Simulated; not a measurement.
Results of a calculation; reference values are marked as such.
Species: Bh2+. Configuration: [Rn] 5f14 6d4 7p1 (not the ground configuration).

Code: a radial shooting solver on a logarithmic mesh with Libxc functionals. Model: Dirac Kohn-Sham, LDA (Slater exchange, Perdew-Wang correlation), spin-unpolarised, spherical densities, point nucleus; open shells fill j = l - 1/2 first.

Energy parts (eV):
total: -1139170.38
kinetic: 1573503.43
electron-nucleus: -3106030.63
Hartree: 410259.97
exchange-correlation: -16903.15

Orbitals (lengths in bohr, moments of r in powers of bohr; <r^-3> diverges for s and p1/2; r(max) is where P^2 peaks; r(90%) holds 90 % of the orbital's charge):
orbital,occ.,eigenvalue (eV),<r^-3>,r(90%),<1/r>,r(max),small-component weight
1s1/2,2,-170061.6,-,0.0201,169.6,0.005889,1.85e-01
2s1/2,2,-33814.45,-,0.0704,44.57,0.03763,4.51e-02
2p1/2,2,-32723.65,-,0.0600,44.27,0.02536,4.52e-02
2p3/2,4,-24312.27,62040,0.0767,27.21,0.03653,3.52e-02
3s1/2,2,-8944.389,-,0.172,15.73,0.1078,1.57e-02
3p1/2,2,-8456.946,-,0.164,15.56,0.09871,1.57e-02
3p3/2,4,-6443.670,16480,0.195,11.01,0.1205,1.27e-02
3d3/2,4,-5735.604,2978,0.173,10.92,0.09142,1.26e-02
3d5/2,6,-5373.558,2062,0.181,10.19,0.09686,1.20e-02
4s1/2,2,-2493.818,-,0.356,6.701,0.2387,6.04e-03
4p1/2,2,-2266.824,-,0.355,6.564,0.2337,5.93e-03
4p3/2,4,-1703.736,4716,0.413,5.010,0.2742,4.78e-03
4d3/2,4,-1364.634,826.6,0.411,4.843,0.2602,4.56e-03
4d5/2,6,-1269.857,552.9,0.426,4.582,0.2709,4.31e-03
4f5/2,6,-823.1585,147.9,0.412,4.361,0.2229,3.96e-03
4f7/2,8,-795.8302,135.2,0.419,4.264,0.2274,3.86e-03
5s1/2,2,-626.2718,-,0.698,3.076,0.4789,2.22e-03
5p1/2,2,-529.1681,-,0.720,2.953,0.4861,2.10e-03
5p3/2,4,-373.4659,1294,0.840,2.348,0.5641,1.64e-03
5d3/2,4,-236.3188,200.5,0.918,2.136,0.5883,1.41e-03
5d5/2,6,-213.8914,131.0,0.957,2.027,0.6114,1.31e-03
5f5/2,6,-56.7847,23.11,1.26,1.596,0.6810,8.57e-04
5f7/2,8,-52.6908,20.58,1.30,1.551,0.6953,8.18e-04
6s1/2,2,-116.6599,-,1.49,1.314,0.9751,5.94e-04
6p1/2,2,-84.8854,-,1.64,1.191,1.039,4.99e-04
6p3/2,4,-56.8525,216.0,2.00,0.9330,1.246,3.36e-04
6d3/2,4,-23.4008,18.57,2.86,0.6703,1.573,1.72e-04
6d5/2,0,-21.4052,11.38,3.05,0.6269,1.667,1.51e-04
6f5/2,0,-5.0395,0.1642,8.18,0.2211,4.568,1.52e-05
6f7/2,0,-5.0117,0.1571,8.23,0.2190,4.611,1.51e-05
7s1/2,0,-23.5471,-,3.66,0.4965,2.301,9.94e-05
7p1/2,1,-16.8781,-,4.33,0.4186,2.673,7.12e-05
7p3/2,0,-13.4382,28.20,5.12,0.3474,3.237,5.24e-05

The highest occupied level is 7p1/2 at -16.878 eV. The configuration is held as typed, so some empty levels lie below it. Summed over all electrons, <r^2> = 63.13 bohr^2, which gives a Langevin (diamagnetic) susceptibility term of -50 x 10^-6 cm^3/mol.

Run time: the run behind this took 0.26 s of wall time on one thread (processor not recorded).
